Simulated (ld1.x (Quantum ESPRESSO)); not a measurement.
PBE RRKJ dataset for curium, scalar-relativistic all-electron reference.

Input for ld1.x (Quantum ESPRESSO) 7.5:

```
&input
   title='Cm', zed=96., rel=1, dft='PBE', iswitch=3,
   config='[Rn] 5f7 6d1 7s0 7p0',
   nld=4, rlderiv=4.05, eminld=-4.0, emaxld=5.0, deld=0.02
 /
 &inputp
   pseudotype=2, tm=.false., lloc=1,
   nlcc=.false.,
   file_pseudopw='Cm.UPF', file_wfcaegen='ae.wfc', file_wfcncgen='nc.wfc', file_beta='beta', file_chi='chi'
 /
4
7S  1  0   0.00   0.00  2.40  2.40  0.0
6D  3  2   1.00   0.00  3.75  3.75  0.0
5F  4  3   7.00   0.00  1.30  1.30  0.0
7P  2  1   0.00   0.00  3.55  3.55  0.0
 &test
   configts(1)='5f7 6d1 7s0 7p0'
 /
```

Command:

```bash
ld1.x < Cm.in > Cm.out
```

The program printed (shortened: banner, matrices, multipoles, cross overlaps and the repeated all-electron block are left out):

```
[... start of the log left out ...]
     s(2S/2S) =  1.000000  <r> =   0.0536  <r2> =    0.0034  r(max) =   0.0450
     s(2P/2P) =  1.000000  <r> =   0.0506  <r2> =    0.0031  r(max) =   0.0392
     s(3S/3S) =  1.000000  <r> =   0.1385  <r2> =    0.0220  r(max) =   0.1285
     s(3P/3P) =  1.000000  <r> =   0.1439  <r2> =    0.0240  r(max) =   0.1318
     s(4S/4S) =  1.000000  <r> =   0.2986  <r2> =    0.1006  r(max) =   0.2860
     s(4P/4P) =  1.000000  <r> =   0.3237  <r2> =    0.1189  r(max) =   0.3082
     s(3D/3D) =  1.000000  <r> =   0.1312  <r2> =    0.0201  r(max) =   0.1079
     s(5S/5S) =  1.000000  <r> =   0.6128  <r2> =    0.4196  r(max) =   0.5831
     s(5P/5P) =  1.000000  <r> =   0.6923  <r2> =    0.5377  r(max) =   0.6526
     s(4D/4D) =  1.000000  <r> =   0.3351  <r2> =    0.1291  r(max) =   0.3082
     s(6S/6S) =  1.000000  <r> =   1.3429  <r2> =    2.0139  r(max) =   1.2345
     s(5D/5D) =  1.000000  <r> =   0.8044  <r2> =    0.7344  r(max) =   0.7303
     s(4F/4F) =  1.000000  <r> =   0.3275  <r2> =    0.1250  r(max) =   0.2653
     s(6P/6P) =  1.000000  <r> =   1.6702  <r2> =    3.1357  r(max) =   1.4891
     s(5F/5F) =  1.000000  <r> =   1.2162  <r2> =    1.8080  r(max) =   0.9145
     s(6D/6D) =  1.000000  <r> =   2.6083  <r2> =    7.8336  r(max) =   2.1131
     s(7S/7S) =  1.000000  <r> =   3.3201  <r2> =   12.2775  r(max) =   2.9986
     s(7P/7P) =  1.000000  <r> =   4.3035  <r2> =   20.6023  r(max) =   3.8987

     ------------------------ End of All-electron run ------------------------

     --------------------- Generating NC pseudopotential ---------------------

      Generating local pot.: lloc=1, matching radius rcloc =   3.5500
     Message from routine compute phi:
     negative determinant

      ld=   0.603003 f2ae -0.780152 faenor  0.173399
           0        1296        1295   100.54966741267282

 %%%%%%%%%%%%%%%%%%%%%%%%%%%%%%%%%%%%%%%%%%%%%%%%%%%%%%%%%%%%%%%%%%%%%%%%%%%%%%
     Error in routine compute_chi (1):
     n is too large
 %%%%%%%%%%%%%%%%%%%%%%%%%%%%%%%%%%%%%%%%%%%%%%%%%%%%%%%%%%%%%%%%%%%%%%%%%%%%%%

     stopping ...
```

The run stopped because the Bessel-function wave could not be built (negative determinant in compute_phi), and the routine for χ then failed on it.

The run took about 0.23 s on one core of a shared server CPU.
